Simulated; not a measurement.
```yaml
crystal:
  periodic: [false, false, false]
  atoms:
    - {symbol: S, position_ang: [2.673753, 0.121157, -0.232052]}
    - {symbol: S, position_ang: [-0.840093, 0.815826, 0.044150]}
    - {symbol: S, position_ang: [-2.616857, -0.097413, 0.222443]}
    - {symbol: Se, position_ang: [0.783207, -0.839571, -0.034541]}
basis:
  gaussian: {orbitals: def2-SVPD, final_grid: {core_spheres: 1, valence_spheres: 1, degree: 1}}
hamiltonian: {xc: {name: PBE}}
accuracy: high
scf: {omitted_lower_state_checks: [starts]}
output: {forces: true}
```

```sh
$ dft run in.yaml --threads 2 --pin off --events-out ev --progress --plain --max-ram 4352MiB
```

Output, abridged:

```
Functional definition: PBE
2134 factors; integrals over basis functions are off by at most 4.9e-9 eV
mean field evaluation 1: about -97811.4271 eV, gradient 3.2e1 eV
mean field evaluation 2: about -97756.5554 eV, gradient 1.1e2 eV
mean field evaluation 4: about -97808.4242 eV, gradient 3.4e1 eV
mean field evaluation 8: about -97788.0172 eV, gradient 2.2e2 eV
mean field evaluation 16: about -97973.0391 eV, gradient 2.0e1 eV
mean field -97994.22567853 eV, -3601.2213708142 hartree, gradient 2.3e-8 eV, S^2 0.000000; 0 other end points of the search recorded, 0 dependent functions left out
reference -97994.22567945 eV, -3601.2213708480 hartree; 41, 41 occupied and 81, 81 virtual orbitals, 2134 factors
Total energy: -97994.22567945 eV, -3601.2213708480 hartree
Atom 0 at     2.673753     0.121157    -0.232052 Å, force    -9.344844   -44.682138     2.649304 eV/Å
Atom 1 at    -0.840093     0.815826     0.044150 Å, force    -7.519089   -22.174377     1.284144 eV/Å
Atom 2 at    -2.616857    -0.097413     0.222443 Å, force     5.758125    -9.213497     0.055972 eV/Å
Atom 3 at     0.783207    -0.839571    -0.034541 Å, force    11.105809    76.070013    -3.989420 eV/Å
Dipole moment:     0.350303    -0.434152    -0.013190 e Å
Checks for a lower state left out: starts
```

In this input the integration grid is far too coarse. Self-consistency was reached. The result belongs to that input, not to the species as meant.

Timing: the calculation behind this (4 atoms in its input) took 3.5 s of wall time on 2 threads of Intel Xeon 6975P-C. The host was shared with other jobs. The program was a development build.
